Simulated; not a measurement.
Compare A (`CCCCC(C)=O`) with its isomer B (`C=COCCCC`).

Calculated with an electronic-structure code (gas phase, PBE0-D4/def2-TZVP geometries, no zero-point term in ΔE). CBS: MP2 limit from def2 TZ/QZ plus the TZ coupled-cluster correction, frozen cores. DFT in def2-TZVPP. B3LYP here is the variant with VWN-RPA as its local correlation; programs differ in this. One conformer a species, not always the lowest.

Task: Which is lower in electronic energy at CCSD(T)/CBS, and by how much? (Estimate.)

Result: the program gave: A, by 23.1 kcal/mol.

Task: Give E(B) − E(A) in kcal/mol with CCSD/def2-TZVPP, B3LYP, PBE0-D4, B2PLYP, ωB97M-V, MP2/def2-TZVPP, r2SCAN-D4. (Best estimate.)

Result: The calculation gave: CCSD/def2-TZVPP 23.6, B3LYP 22.5, PBE0-D4 23.7, B2PLYP 23.3, ωB97M-V 23.5, MP2/def2-TZVPP 24.4, r2SCAN-D4 23.6. None reverses the order clearly.

Largest T1 diagnostic: 0.012.

Wall times of runs on species here (19 atoms): B97M-V/def2-TZVPP single point, 7 s; PBE0-D4/def2-TZVP relaxation (2 runs), 33 to 37 s each. They ran on one NVIDIA H100 GPU, with 2 threads of AMD EPYC 7R13. The hosts and some GPUs were shared, and the program was a development build.
